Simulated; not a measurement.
Consider the formal exchange of groups at a C–C bond: `C=COCCCC` + CH₃NH₂ → `CCCCN` + `C=COC`.

Isolated molecules relaxed with PBE0-D4/def2-TZVP; ΔE leaves out vibrations. CBS: MP2 limit from def2 TZ/QZ plus the TZ coupled-cluster correction, frozen cores. One conformer a species, not always the lowest.

```json
{"species": "`C=COCCCC`", "HF/def2-QZVPP energy (Eh)": "-309.16226"}
{"species": "CH₃NH₂", "HF/def2-QZVPP energy (Eh)": "-95.26228"}
{"species": "`CCCCN`", "HF/def2-QZVPP energy (Eh)": "-212.41428"}
{"species": "`C=COC`", "HF/def2-QZVPP energy (Eh)": "-192.00770"}
```

Work out ΔE.

ΔE = (-212.41428) + (-192.00770) − (-309.16226) − (-95.26228) = 0.00256 Eh = +1.6 kcal/mol. CCSD(T)/CBS gives +1.4 kcal/mol.

Largest T1 diagnostic among the species: 0.012.

Wall-clock times of runs on species here: PBE0-D4/def2-TZVP vibrational analysis (2 runs), 25 s to 2.3 min each. They ran on 2 threads (processor not recorded). Development build of the program.
